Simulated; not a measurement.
Q: These are the eigenvalues of the occupied orbitals of an atom or ion with whole-number occupations (hartree). Method: Dirac Kohn-Sham, PBE, spin-unpolarised, spherical densities, point nucleus; computed with a radial shooting solver on a logarithmic mesh with Libxc functionals.

| orbital | eigenvalue |
|---|---|
| 1s1/2 | -5835.138 |
| 2s1/2 | -1452.449 |
| 2p1/2 | -1430.320 |
| 2p3/2 | -1188.867 |

Which element is it, and in what charge state? The configuration may be excited. Open shells, if any, are shared by 2j + 1.

A: Z = 101, mendelevium, charge +94: Md94+ in [He] 2s2 2p3. The list shows which subshells hold electrons but not how many an open one holds; the 1s level, -5835.1 hartree, gives Z - s = 108.0 by -(Z - s)^2/2, which with screening and relativity narrows Z to a few neighbours, and the depths of the outer levels then fix element, charge and occupations together.

Timing: the calculation behind this needed 0.03 s on one thread (processor not recorded).
